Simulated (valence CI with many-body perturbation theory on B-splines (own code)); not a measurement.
# E1 line list for Mc CII

Computed by valence CI with perturbative core correlation (CI+MBPT): four valence electrons over a frozen Dirac-Fock core [Ne], a basis of 11 s, 11 p, 10 d, 8 f, 5 g, 2 h functions for each j, with the one-electron correlation potential Σ1 (screened to all orders), the two-electron term Σ2, the three-electron term Σ3, Breit, model QED; selected single and double excitations, second order for the rest, scaled by the run's own slope (own B-spline code, finite nucleus).

No measured spectrum was set against this ion. As an estimate, large intervals hold to a few tenths of a per cent, small ones and those within an open d or f shell to about a per cent. Among the levels kept, up to 1100 cm⁻¹ of a level comes from second order outside the variational space, and about a tenth of that is noise between levels of different J, which matters for small intervals. The start configuration was taken from a lighter ion of the sequence.

Lines 151 to 200 of 556 in falling wavelength, among levels below 886.85 Ry, chosen from the strongest by gf and those to the six lowest levels. Wavelengths and rates use the calculated energies. Electric multipoles are in the length gauge, E1 and E2 with the static RPA response of the core. Weak lines are less certain than strong ones. Lines between different terms over intervals too small for the method are left out, as are lines whose strength nearly cancels. Where a level lies close to another of its J and parity, the split of strength between their lines is uncertain. The highest levels of a list are the least certain.

Levels are named by their leading jj configuration (3d3/2^4 stands for four electrons in 3d with j = 3/2), which in mixed levels can hold well under half, so a name can repeat and another be missing. Letters in brackets count levels of one name in rising energy.

```csv
λ vac (nm),Upper,Lower,A (s⁻¹),log gf,Branch %
0.7902,(3s 3p1/2^2 4d3/2) J=1,(3s 3p1/2^2 4p1/2) J=0,2.93e+13,-0.08,15.4
0.7887,(3s^2 3p1/2 4d3/2) J=2,(3s^2 3p1/2 4p1/2) J=1,4.32e+13,0.30,22.0
0.7854,(3s^2 3p1/2 4d3/2) J=1,(3s^2 3p1/2 4p1/2) J=1,1.51e+13,-0.38,2.3
0.7711,(3s^2 3p1/2 4f5/2) J=2,(3s 3p1/2^2 4p1/2) J=1,4.02e+12,-0.75,0.3
0.3941,(3s^2 3p3/2^2) J=2,(3s 3p1/2^2 3p3/2) J=1,3.10e+11,-2.44,34.5
0.3897,(3s^2 3p3/2^2) J=0,(3s 3p1/2^2 3p3/2) J=1,3.21e+11,-3.14,42.9
0.3893,(3s^2 3p3/2^2) J=2,(3s 3p1/2^2 3p3/2) J=2,1.20e+11,-2.86,13.4
0.3319,(3p1/2 3p3/2^2 3d3/2) J=3 [b],(3s^2 3d3/2^2) J=2,9.69e+12,-0.95,3.1
0.3303,(3s 3p3/2^2 3d5/2) J=4 [a],(3s^2 3p3/2 3d5/2) J=3,3.00e+13,-0.36,39.8
0.3301,(3p1/2 3p3/2 3d3/2^2) J=3 [a],(3s 3p1/2 3d3/2^2) J=2 [b],1.03e+13,-0.93,4.2
0.3284,(3s 3p3/2^2 3d5/2) J=0,(3s^2 3p3/2 3d5/2) J=1,6.65e+13,-0.97,92.5
0.3282,(3s 3p1/2 3p3/2 3d3/2) J=2 [a],(3s^2 3p1/2 3d3/2) J=2,4.50e+12,-1.44,42.0
0.3281,(3s 3p3/2^2 3d3/2) J=3 [a],(3s^2 3p3/2 3d3/2) J=2,4.97e+13,-0.25,21.9
0.3276,(3s 3p1/2 3p3/2^2) J=2 [a],(3s^2 3p1/2 3p3/2) J=2,3.48e+11,-2.55,0.8
0.3274,(3s 3p1/2 3p3/2 3d5/2) J=2 [a],(3s^2 3p1/2 3d5/2) J=2,2.52e+13,-0.69,86.6
0.3271,(3s 3p1/2 3p3/2 3d3/2) J=1 [a],(3s^2 3p1/2 3d3/2) J=2,2.77e+12,-1.88,44.5
0.3271,(3s 3p3/2^2 3d3/2) J=2 [b],(3s^2 3p3/2 3d3/2) J=1,4.26e+13,-0.47,12.0
0.3271,(3s 3p1/2 3p3/2 3d3/2) J=2 [a],(3s 3p1/2^2 3p3/2) J=1,5.10e+12,-1.39,47.6
0.3270,(3p1/2 3p3/2^2 3d3/2) J=2 [b],(3s 3p1/2 3p3/2 3d3/2) J=1 [d],3.70e+13,-0.53,10.3
0.3265,(3s 3p1/2 3p3/2^2) J=2 [a],(3s^2 3p1/2 3p3/2) J=1,4.44e+13,-0.45,98.5
0.3265,(3s 3p3/2^2 3d5/2) J=5,(3s^2 3p3/2 3d5/2) J=4,6.23e+13,0.04,99.0
0.3263,(3s 3p1/2 3p3/2 3d3/2) J=0,(3s 3p1/2^2 3p3/2) J=1,2.24e+12,-2.45,90.5
0.3263,(3p1/2 3p3/2^2 3d3/2) J=2 [c],(3s 3p1/2 3p3/2 3d3/2) J=1 [d],2.16e+13,-0.76,6.6
0.3263,(3s 3p1/2 3p3/2 3d3/2) J=3 [a],(3s^2 3p1/2 3d3/2) J=2,3.58e+12,-1.40,48.4
0.3263,(3s 3p1/2 3p3/2 3d3/2) J=2 [c],(3s^2 3p1/2 3d3/2) J=1,2.29e+13,-0.74,6.4
0.3259,(3s 3p3/2^2 3d5/2) J=4 [a],(3s^2 3p3/2 3d5/2) J=4,4.41e+13,-0.20,58.6
0.3258,(3p1/2 3p3/2^2 3d3/2) J=1 [a],(3s 3p1/2 3p3/2 3d3/2) J=1 [b],8.35e+13,-0.40,27.7
0.3257,(3p1/2 3p3/2^2 3d3/2) J=3 [a],(3s 3p1/2 3p3/2 3d3/2) J=2 [c],1.29e+13,-0.84,3.8
0.3256,(3p1/2 3p3/2^2 3d3/2) J=0,(3s 3p1/2 3p3/2 3d3/2) J=1 [c],1.13e+14,-0.74,39.9
0.3255,(3s 3p3/2^2 3d3/2) J=4,(3s^2 3p3/2 3d3/2) J=3,1.04e+14,0.17,46.5
0.3255,(3p1/2 3p3/2^2 3d3/2) J=3 [b],(3s 3p1/2 3p3/2 3d3/2) J=2 [d],1.18e+14,0.12,38.2
0.3250,(3s 3p1/2 3p3/2 3d5/2) J=3 [b],(3s^2 3p1/2 3d5/2) J=3,2.37e+13,-0.58,83.6
0.3247,(3p1/2 3p3/2^2 3d3/2) J=3 [a],(3s 3p1/2 3p3/2 3d3/2) J=3 [c],1.08e+13,-0.92,3.2
0.3247,(3p1/2 3p3/2^2 3d3/2) J=4,(3s 3p1/2 3p3/2 3d3/2) J=3 [c],1.57e+13,-0.65,5.3
0.3246,(3s 3p1/2 3p3/2^2) J=3,(3s^2 3p1/2 3p3/2) J=2,3.24e+13,-0.45,99.0
0.3244,(3p1/2 3p3/2 3d3/2^2) J=2 [b],(3s 3p1/2 3d3/2^2) J=1 [b],6.53e+13,-0.29,23.2
0.3242,(3p1/2 3p3/2^3) J=1,(3s 3p1/2 3p3/2^2) J=1 [b],1.12e+14,-0.28,43.1
0.3242,(3s 3p1/2 3p3/2 3d5/2) J=4 [b],(3s^2 3p1/2 3d5/2) J=3,1.38e+13,-0.71,81.3
0.3241,(3p1/2 3p3/2^2 3d3/2) J=2 [a],(3s 3p1/2 3p3/2 3d3/2) J=2 [b],6.09e+13,-0.32,23.4
0.3238,(3s 3p1/2 3p3/2 3d3/2) J=2 [a],(3s 3p1/2^2 3p3/2) J=2,7.68e+11,-2.22,7.2
0.3237,(3p1/2^2 3p3/2^2) J=2,(3s^2 3p1/2 3d3/2) J=2,4.00e+12,-1.50,5.2
0.3236,(3p1/2 3p3/2^2 3d3/2) J=1 [b],(3s^2 3d3/2^2) J=0 [a],9.09e+13,-0.37,22.4
0.3236,(3s 3p1/2 3p3/2 3d5/2) J=2 [b],(3s^2 3p1/2 3d5/2) J=3,2.83e+13,-0.65,77.1
0.3235,(3p1/2 3p3/2 3d3/2^2) J=3 [a],(3p1/2^2 3p3/2 3d3/2) J=3,2.88e+13,-0.50,11.6
0.3234,(3p1/2 3p3/2^2 3d3/2) J=4,(3s 3p1/2 3p3/2 3d3/2) J=3 [b],1.97e+14,0.44,66.3
0.3234,(3p1/2 3p3/2^2 3d3/2) J=1 [a],(3s 3p1/2 3p3/2 3d3/2) J=2 [b],3.71e+13,-0.76,12.3
0.3232,(3p1/2 3p3/2 3d3/2^2) J=4,(3p1/2^2 3p3/2 3d3/2) J=3,2.06e+14,0.46,86.6
0.3232,(3p1/2^2 3p3/2 3d5/2) J=4,(3s 3p1/2^2 3d5/2) J=3,3.92e+13,-0.26,96.1
0.3232,(3s 3p3/2^2 3d3/2) J=1 [b],(3s^2 3p3/2 3d3/2) J=2,9.59e+13,-0.35,25.3
0.3232,(3p1/2 3p3/2 3d3/2^2) J=1 [c],(3s 3p1/2 3d3/2^2) J=2 [b],2.40e+13,-0.95,7.1
```

Cost: the calculation behind this took 3.9 min of wall time on one thread of Arm Neoverse N1. The host was shared with other jobs.
